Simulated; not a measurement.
All-electron atom: Th XC in 1s1 (the NIST ground configuration).

Calculated with a radial shooting solver on a logarithmic mesh with Libxc functionals: non-relativistic Kohn-Sham, TASK exchange with Perdew-Wang LDA correlation, spin-polarised, spherical densities, point nucleus; open shells are filled with parallel spins first (spin-orbit coupling, left out, can overturn this in heavy ions); meta-GGA in the generalised Kohn-Sham scheme; relativity is left out, which matters for an element this heavy.

Energy parts (hartree):
part                      energy
total                 -4050.0820
kinetic                4050.0152
electron-nucleus      -8100.0150
Hartree                  28.1231
exchange-correlation    -28.2053

Orbitals (lengths in bohr, moments of r in powers of bohr; <r^-3> diverges for s and p1/2):
orbital,occ.,eigenvalue (hartree),<r^4>,<r^-3>,<r>
1s up,1,-4031.476,3.433e-07,-,0.01667

The highest occupied level is 1s up at -109702 eV. The density falls to 0.001 e/bohr^3 at r = 0.11 bohr. The electron density at the nucleus is 2.321e+05 e/bohr^3. Summed over all electrons, <r^2> = 0.0003705 bohr^2, which gives a Langevin (diamagnetic) susceptibility term of -0.000293 x 10^-6 cm^3/mol. Spin moment in Bohr magnetons: 1. For comparison, the ionisation energy in NIST's Atomic Spectra Database is 125250 eV (theoretical). In exact Kohn-Sham theory the highest level is minus the ionisation energy, but local and semilocal functionals leave it too shallow, through self-interaction and a potential that decays too fast; potentials with the right tail come closer.

The run behind this took 0.02 s on one thread (processor not recorded).
